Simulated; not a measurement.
Results of a calculation; reference values are marked as such.
Q: Fr2+, configuration [Hg] 6p5 (the NIST ground configuration). Level of theory: scalar-relativistic Kohn-Sham, LDA (Slater exchange, Perdew-Wang correlation), spin-polarised, spherical densities, finite nucleus; open shells are filled with parallel spins first (spin-orbit coupling, left out, can overturn this in heavy ions); Fermi nuclear charge, rms radius 5.6951 fm (a radial shooting solver on a logarithmic mesh with Libxc functionals). Some entries of the table are withheld. Estimate them.

orbital,occ.,eigenvalue (hartree),<1/r> (bohr^-1)
1s up,1,-3720.813,111.2
1s down,1,-3720.812,111.2
2s up,1,-681.3053,26.19
2s down,1,-681.3048,26.19
2p up,3,-576.5505,22.50
2p down,3,-576.5497,22.50
3s up,1,-168.5070,9.689
3s down,1,-168.5063,9.689
3p up,3,-138.9695,8.635
3p down,3,-138.9688,8.635
3d up,5,-110.9990,8.063
3d down,5,-110.9983,8.063
4s up,1,-41.18928,4.207
4s down,1,-41.18819,4.207
4p up,3,-31.51402,3.746
4p down,3,-31.51284,3.746
4d up,5,-21.00432,3.380
4d down,5,-21.00304,3.380
4f up,7,-9.58736,3.019
4f down,7,-9.58600,3.019
5s up,1,-8.74558,1.845
5s down,1,-8.74269,1.845
5p up,3,(1),1.592
5p down,3,(2),1.592
5d up,5,-2.71760,1.274
5d down,5,-2.71178,1.275
6s up,1,-1.63202,0.7503
6s down,1,-1.61198,0.7522
6p up,3,(3),0.5959
6p down,2,(4),0.5950

A: 
(1) 5p up eigenvalue (hartree): -5.87501
(2) 5p down eigenvalue (hartree): -5.87175
(3) 6p up eigenvalue (hartree): -1.00411
(4) 6p down eigenvalue (hartree): -0.98252

Run time: the run behind this needed 3.5 s (wall time) on one thread (processor not recorded).
